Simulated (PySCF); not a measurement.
Structure problem from calculated spectra and properties.

Formula: C9H8S.

| Quantity | Value |
| --- | --- |
| Rotational structure | rotational constants A, B, C: 2.689, 0.892, 0.672 GHz [GFN2-xTB] |
| NMR, other nuclei | isotropic shieldings of nuclei other than C and H, by class: 327 (1 S) ppm [GIAO PBE0/pcSseg-1] |
| 13C NMR | chemical shifts (computed TMS as zero) by class: 148.8 (1 C), 141.3 (1 C), 139.1 (1 C), 133.8 (1 C), 130.6 (1 C), 129.0 (1 C), 128.2 (1 C), 127.6 (1 C), 24.2 (1 C) ppm [GIAO PBE0/pcSseg-1] |
| Dipole | 0.70 D [PBE0/pcSseg-1] |
| 1H NMR | chemical shifts (computed TMS as zero) by class: 8.07 (1 H), 7.95 (1 H), 7.50 (1 H), 7.43 (1 H), 7.22 (1 H), 2.64 (3 H) ppm [GIAO PBE0/pcSseg-1] |

The electronic properties come from PySCF, for the isolated species, density fitting. Levels stand in brackets. Isolated species at its GFN2-xTB geometry, gas phase. Each NMR value is the plain mean over a class of atoms that symmetry, rotation or inversion makes alike.

Q: Propose a structure and show how it fits.

A: Numbering: `[CH3:1][c:2]1[cH:3][cH:4][c:5]2[cH:6][cH:7][s:8][c:9]2[cH:10]1`. Its formula, C9H8S, gives 6 degrees of unsaturation: 2 rings and 4 π bonds in the structure found (Kekulé form). 9 carbons fall into 9 classes; from least to most shielded: ring-fusion aromatic carbon [C9] (148.8 ppm), ring-fusion aromatic carbon [C5] (141.3 ppm), substituted aromatic carbon [C2] (139.1 ppm), aromatic CH next to a ring sulfur [C7] (133.8 ppm), aromatic CH carbon [C3] (130.6 ppm), aromatic CH carbon [C4] (129.0 ppm), aromatic CH carbon [C6] (128.2 ppm), aromatic CH carbon [C10] (127.6 ppm), benzylic-type carbon [C1] (24.2 ppm). Hydrogen classes from least to most shielded: 1 H on an aromatic CH carbon, C4 (8.07 ppm), 1 H on an aromatic CH carbon, C10 (7.95 ppm), 1 H on an aromatic CH carbon, C3 (7.50 ppm), 1 H on an aromatic CH carbon, C6 (7.43 ppm), 1 H on an aromatic CH next to a ring sulfur, C7 (7.22 ppm), 3 H on a benzylic-type carbon, C1 (2.64 ppm). The other shieldings belong to: 327 ppm, thiophene-type sulfur [S8]. By its constants the optimised geometry is an asymmetric top. Structure: `Cc1ccc2ccsc2c1` (6-methylbenzo[b]thiophene). The assignments are read from this structure; whether some other isomer fits the data as well wasn't checked.

Timing: the PBE0/pcSseg-1 NMR shielding run behind this (18 atoms in its input) took 34 s of wall time on one thread (processor not recorded).
